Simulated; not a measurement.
The numbers below are computed, except where a source is named.
Species: neutral polonium. Configuration: [Xe] 4f14 5d9 6s1 6p6 (not the ground configuration). Code: a radial shooting solver on a logarithmic mesh with Libxc functionals. Model: scalar-relativistic Kohn-Sham, r2SCAN, spin-polarised, spherical densities, finite nucleus; open shells are filled with parallel spins first (spin-orbit coupling, left out, can overturn this in heavy ions); meta-GGA in the generalised Kohn-Sham scheme; Fermi nuclear charge, rms radius 5.5628 fm.

Normalised radial functions P(r) = r R(r), r in bohr:

r	5p up	5p down	5d up
0.0006946	0.0018	0.0018	0.0000
0.001096	0.0039	0.0039	0.0000
0.001729	0.0081	0.0081	0.0001
0.002728	0.0170	0.0170	0.0002
0.004339	0.0354	0.0355	0.0007
0.006845	0.0709	0.0711	0.0023
0.0108	0.1344	0.1347	0.0075
0.01704	0.2297	0.2303	0.0231
0.02688	0.3243	0.3252	0.0658
0.04242	0.3019	0.3026	0.1614
0.06692	0.0043	0.0043	0.3090
0.1064	-0.4288	-0.4300	0.3715
0.1679	-0.2449	-0.2455	0.0632
0.2649	0.5780	0.5796	-0.4802
0.418	0.3104	0.3107	-0.3384
0.6595	-0.9935	-0.9964	0.6190
1.041	-1.0743	-1.0744	1.0590
1.642	-0.3236	-0.3198	0.5977
2.611	-0.0267	-0.0257	0.1385
4.12	-0.0004	-0.0004	0.0116
6.5	0.0000	0.0000	0.0002

5p up: eigenvalue -116.48 eV, 3 radial nodes at r = 0.0672, 0.193, 0.467 bohr, <r> = 0.917 bohr, 90 % of the charge inside 1.32 bohr. 5p down: eigenvalue -115.26 eV, 3 radial nodes at r = 0.0672, 0.193, 0.467 bohr, <r> = 0.915 bohr, 90 % of the charge inside 1.31 bohr. 5d up: eigenvalue -40.858 eV, 2 radial nodes at r = 0.177, 0.500 bohr, <r> = 1.15 bohr, 90 % of the charge inside 1.71 bohr.

The run behind this took 0.35 s of wall time on one thread (processor not recorded).
